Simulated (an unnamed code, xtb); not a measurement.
Ranking isomers of CH7BFN

4 gas-phase structures of CH7BFN, found in a search over its isomers (lower ones may exist). Each was relaxed with GFN2-xTB; where two conformers were screened, the lower at r2SCAN-D4/def2-SVP is listed:

A. `C[NH2+][BH2-]F`, a singlet
B. `[BH3-][NH2+]CF`, a singlet
C. `[NH3+][BH2-]CF`, a singlet
D. `C[B@H-]([NH3+])F`, a singlet

Q: Which do you expect lowest at r2SCAN-D4/def2-SVP, and how would the others follow?

A: Calculated order at r2SCAN-D4/def2-SVP: D (0.0), A (62.7), C (196.8), B (241.5) kJ/mol.

Energies above the lowest of each column, in kJ/mol; the last columns are at PBE-D3(BJ)/def2-SVP geometries and were run for some of them only (a dash: not run or not comparable):

```json
{"structure": "D", "GFN2-xTB": "20.0", "HF/STO-3G": "0.0", "r2SCAN-D4/def2-SVP": "0.0", "PBE-D3(BJ)/def2-SVP": "0.0", "CCSD(T)/def2-SVP + ΔMP2/def2-TZVPP": "0.0"}
{"structure": "A", "GFN2-xTB": "0.0", "HF/STO-3G": "35.6", "r2SCAN-D4/def2-SVP": "62.7", "PBE-D3(BJ)/def2-SVP": "58.3", "CCSD(T)/def2-SVP + ΔMP2/def2-TZVPP": "59.5"}
{"structure": "C", "GFN2-xTB": "140.8", "HF/STO-3G": "139.9", "r2SCAN-D4/def2-SVP": "196.8", "PBE-D3(BJ)/def2-SVP": "–", "CCSD(T)/def2-SVP + ΔMP2/def2-TZVPP": "–"}
{"structure": "B", "GFN2-xTB": "140.9", "HF/STO-3G": "173.3", "r2SCAN-D4/def2-SVP": "241.5", "PBE-D3(BJ)/def2-SVP": "–", "CCSD(T)/def2-SVP + ΔMP2/def2-TZVPP": "–"}
```

CCSD(T)/def2-SVP + ΔMP2/def2-TZVPP puts D lowest of those it was run on; GFN2-xTB picks A. Flexible structures stand in one conformer each, not always the lowest. Frequencies (PBE-D3(BJ)/def2-SVP) were run for A, D alone. ΔMP2 is the change of the MP2 energy from the smaller to the larger basis.

Over these structures GFN2-xTB departs from r2SCAN-D4/def2-SVP by 34.9 kJ/mol on average once a common shift is removed. The r2SCAN-D4/def2-SVP energy: about 4.2 s on a shared host (unnamed code, xtb 6.7.1).

Hardware used for the timed runs behind this: one thread of Intel Xeon at 2.5 GHz (Skylake/Cascade Lake). The machines were shared with other jobs. The unnamed code was a development build.
